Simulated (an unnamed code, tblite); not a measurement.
Forces on [Co(en)(ox)2]2- (C₆H₈CoN₂O₈²⁻) at its r2SCAN-D4/def2-SVP geometry. Total charge -2; quartet.

The xTB rows come from tblite. Single mean-field runs in def2-TZVP are fitted with def2-universal-jkfit. A multiply charged anion in the gas phase is held together partly by the finite basis. At PBE-D4/def2-TZVP the highest occupied level of the charge -2 quartet lies above zero (up to 3.25 eV). The electron is either unbound and held by the finite basis, or the level is raised by self-interaction error.

GFN2-xTB (tblite), largest force 1.79 eV/Å:

```xyz
25
positions Å, forces eV/Å
Co    0.091   -0.793   -0.390    0.061   -0.539   -0.265
N     1.262    0.750    0.745    0.301    0.149    0.200
C     0.535    1.992    0.785    0.244    0.345   -0.253
C    -0.955    1.700    1.032   -0.279   -0.039    0.405
N    -1.437    0.800    0.017   -0.340    0.191   -0.033
H     1.561    0.354    1.631   -0.054    0.278   -0.227
H     1.972    0.683    0.012   -0.214    0.113    0.479
H     0.904    2.727    1.538   -0.010   -0.235   -0.026
H     0.637    2.465   -0.207   -0.096   -0.156    0.272
H    -1.052    1.182    2.003    0.098    0.139   -0.280
H    -1.518    2.659    1.116    0.055   -0.158   -0.168
H    -1.737    1.208   -0.864    0.022   -0.004    0.362
H    -2.055    0.057    0.349    0.147    0.482   -0.186
O     1.334   -2.045    0.642   -0.425   -0.923    1.134
C     0.831   -2.676    1.648    0.255    0.475   -0.705
O     1.438   -3.439    2.404   -0.024    0.130   -0.109
C    -0.705   -2.379    1.899   -0.275    0.505   -0.830
O    -1.273   -2.836    2.894    0.036    0.126   -0.129
O    -1.241   -1.640    0.987    0.370   -1.051    1.402
O     1.424    0.026   -1.782   -0.299    0.408   -1.720
C     0.951    0.206   -2.969    0.255   -0.298    0.932
O     1.501    0.819   -3.887   -0.047   -0.034    0.175
C    -0.476   -0.447   -3.185   -0.273   -0.321    0.781
O    -1.000   -0.418   -4.301    0.010   -0.003    0.173
O    -0.992   -0.954   -2.117    0.482    0.420   -1.383
```

PBE-D4/def2-TZVP (unnamed code), largest force 0.60 eV/Å:

```
Co 0.004 -0.044 -0.021
N 0.121 -0.127 0.015
C -0.050 0.325 -0.031
C -0.008 0.176 0.279
N -0.096 -0.085 -0.120
H 0.017 -0.001 0.037
H 0.059 0.044 0.006
H -0.023 -0.068 -0.036
H 0.013 -0.017 0.068
H -0.015 0.041 -0.056
H 0.038 -0.064 -0.029
H -0.020 0.025 -0.025
H -0.067 0.020 0.025
O 0.261 0.066 -0.213
C -0.367 0.170 -0.031
O 0.347 -0.360 0.308
C 0.294 0.016 -0.228
O -0.317 -0.191 0.471
O -0.251 0.042 -0.077
O 0.244 0.009 0.100
C -0.268 -0.219 0.129
O 0.302 0.312 -0.411
C 0.331 0.140 0.182
O -0.302 -0.034 -0.501
O -0.248 -0.174 0.158
```

CAM-B3LYP-D4/def2-TZVP (unnamed code), largest force 0.90 eV/Å:

```
Co 0.016 -0.153 -0.075
N 0.382 -0.069 0.119
C -0.112 0.472 -0.067
C 0.030 0.247 0.422
N -0.372 -0.016 -0.161
H -0.090 0.181 -0.330
H -0.227 0.081 0.358
H -0.117 -0.348 -0.280
H -0.026 -0.157 0.364
H 0.021 0.198 -0.344
H 0.203 -0.404 -0.091
H 0.085 -0.136 0.353
H 0.176 0.370 -0.136
O -0.240 -0.445 0.613
C 0.408 -0.081 -0.044
O -0.354 0.481 -0.479
C -0.417 0.023 -0.017
O 0.329 0.318 -0.606
O 0.277 -0.531 0.671
O -0.236 0.160 -0.855
C 0.408 0.081 0.069
O -0.326 -0.349 0.593
C -0.381 -0.162 -0.075
O 0.302 -0.024 0.704
O 0.261 0.262 -0.705
```

Wall times with 25 atoms in the input: PBE-D4/def2-TZVP single point in the unnamed code, 21 s on 8 threads; CAM-B3LYP-D4/def2-TZVP single point in the unnamed code, 2.4 min on 8 threads. They ran on Intel Xeon Platinum 8488C. Each time covers all that its run computed. The hosts were shared, and the unnamed code was a development build.
